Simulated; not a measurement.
Coulomb parameter of the 6d shell of neutral darmstadtium in the model configuration [Rn] 5f14 6d8 7s1 7p1, as a second difference U = [E(n + 0.25) + E(n - 0.25) - 2 E(n)] / (0.25)^2 with all orbitals relaxed. "Bare": the charge of the atom changes with n. "Screened": the 7p shell takes up the change at fixed total charge, which measures U(6d,6d) + U(7p,7p) - 2 U(6d,7p). Calculated with a radial shooting solver on a logarithmic mesh with Libxc functionals: scalar-relativistic Kohn-Sham, PBE, spin-unpolarised, spherical densities, finite nucleus; Fermi nuclear charge, rms radius 6.05 fm (estimated from 0.836 A^(1/3) + 0.57 fm).

start: configuration [Rn] 5f14 6d8 7s1 7p1; E - E(n) (eV) 0.000
bare +0.25: configuration [Rn] 5f14 6d8.25 7s1 7p1; E - E(n) (eV) -1.960
bare -0.25: configuration [Rn] 5f14 6d7.75 7s1 7p1; E - E(n) (eV) 2.481
screened +0.25: configuration [Rn] 5f14 6d8.25 7s1 7p0.75; E - E(n) (eV) -1.637
screened -0.25: configuration [Rn] 5f14 6d7.75 7s1 7p1.25; E - E(n) (eV) 1.758

U(bare) = 8.337 eV, U(screened by 7p) = 1.939 eV, against the Slater integral F0(6d,6d) = 13.296 eV with frozen orbitals. The step up makes a negative ion, whose loosely bound charge lowers the bare value.

Time and hardware: 5 timed runs behind this needed 0.26 to 0.27 s of wall time each (median 0.27 s), on one thread (processor not recorded).
